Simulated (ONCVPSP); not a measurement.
## Ranking ONCV potentials for americium (Am)

All share these settings but for the change named:

```json
{
  "Element": "americium (Am)",
  "Generator": "ONCVPSP 4.0.1",
  "Type": "optimised norm-conserving Vanderbilt (ONCV)",
  "Functional": "PBEsol",
  "Relativity": "scalar-relativistic",
  "Frozen core": "[Xe] 4f14 5d10 5f7",
  "Valence charge": "10",
  "Reference configuration": "6s2 6p6 7s2",
  "Partial waves": "6s+7s: rc 2.45 bohr, ncon 4, nbas 7, qcut 4.2 1/bohr, 3 projectors, debl 1.6 Ha; 6p: rc 2.30 bohr, ncon 4, nbas 9, qcut 5.3 1/bohr, 2 projectors, debl 3.1 Ha; d scattering state at 0.05 Ha: rc 2.20 bohr, ncon 3, nbas 7, qcut 5.2 1/bohr, local",
  "Local potential": "the d channel",
  "Core correction": "Teter function fitted to the true core (icmod 2), fcfact 0.3"
}
```

Test errors are all-electron minus pseudo excitation energies from the reference, over 6s2 6p6 7s1; 6s2 6p6 7s0; 6s2 6p6 7s1.5; 6s2 6p6 7s0 7p2. None of these files shows a bound ghost.

The base gives 208.4 meV.

Of 10 variants that were run, those that failed, showed a ghost or another fault, or gave nearly equal values are left out.

A variant can come out equal or close to the base, since the largest error may sit in a test that the change hardly touches while other tests move.

**Question.** Rank these variants by their largest absolute test error, smallest first.
A. core correction Teter function fitted to the true core (icmod 2), fcfact 0.74
B. core correction Teter function fitted to the true core (icmod 2), fcfact 0.5
C. core correction Teter function fitted to the true core (icmod 2), fcfact 0.38
D. core correction Teter function fitted to the true core (icmod 2), fcfact 0.6
E. core correction Teter function fitted to the true core (icmod 2), fcfact 0.16

**Answer.** A (70.5 meV), D (79.7 meV), B (96.6 meV), C (172.2 meV), E (222.9 meV).

Timing: 6 timed runs behind this took 4.7 to 4.8 s of wall time each (median 4.8 s), on one thread (processor not recorded).
